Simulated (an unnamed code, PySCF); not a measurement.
Energy difference R1 → P1, each structure at its B3LYP-D3(BJ)/def2-TZVP stationary point, reached from a drawn start; harmonic modes at that level show minima.
R1, ClH7OSn2 (SMILES Cl.[SnH3][O][SnH3]) (charge 0, multiplicity 1):
```xyz
11

O      0.1057    -0.1639    -0.2111
Sn    -1.7617    -0.4799     0.4137
H     -1.8156    -2.1144     0.8910
H     -2.7615    -0.1167    -0.9173
H     -1.9835     0.6014     1.7229
Sn     1.5220     1.1012     0.3902
H      0.8707     2.6718     0.2087
H      2.8286     0.7747    -0.6482
H      1.8324     0.7282     2.0298
H      0.4640    -1.0877    -1.4195
Cl     0.6987    -1.9148    -2.4602
```
P1, ClH7OSn2 (SMILES [Cl][SnH3].[OH][SnH3]) (charge 0, multiplicity 1):
```xyz
11

Sn    -0.94948    -1.62960     1.04226
H     -1.21532    -3.24826     1.55465
H     -1.70153    -1.36077    -0.45707
H     -1.31248    -0.56376     2.31714
Cl     1.40266    -1.63122     0.69640
Sn     0.90543     1.35928    -1.29582
H      0.48176     2.83791    -2.05397
H      0.63031     0.01802    -2.30104
H      2.46310     1.44371    -0.60641
O     -0.43779     1.10719     0.17002
H     -0.26676     1.66761     0.93385
```

P less R. No zero-point or thermal terms; no spin–orbit coupling. One arrangement of each flexible species, with no search for the lowest. No counterpoise correction.

Cores are frozen in the correlated methods. In cc and def2 sets filled d and f shells under p-block atoms count as core.

The values were computed with the unnamed code (Gaussian basis) for Hartree–Fock, density functionals and correlated methods; PySCF for M06-2X and the D3/D4 terms. No computed number here is a measurement. Elements past Kr take the def2 small-core potentials, without spin–orbit coupling.

```csv
level,reaction energy (eV)
PBE-D4/def2-TZVPPD,-0.517
revPBE-D3(BJ)/def2-TZVPPD,-0.538
r2SCAN-D3(BJ)/def2-TZVPPD,-0.548
BHLYP-D3(BJ)/def2-TZVPPD,-0.643
BHLYP-D4/def2-TZVPPD,-0.637
M06-2X/def2-TZVPPD,-0.670
CAM-B3LYP-D3(BJ)/def2-TZVPPD,(withheld)
CAM-B3LYP-D4/def2-TZVPPD,(withheld)
CCSD(T)/def2-TZVPPD,(withheld)
```

Question: Fill in the missing entries.

Answer: 
- CAM-B3LYP-D3(BJ)/def2-TZVPPD, reaction energy (eV): -0.530
- CAM-B3LYP-D4/def2-TZVPPD, reaction energy (eV): -0.528
- CCSD(T)/def2-TZVPPD, reaction energy (eV): -0.542

The unnamed code is a program for electronic structure.
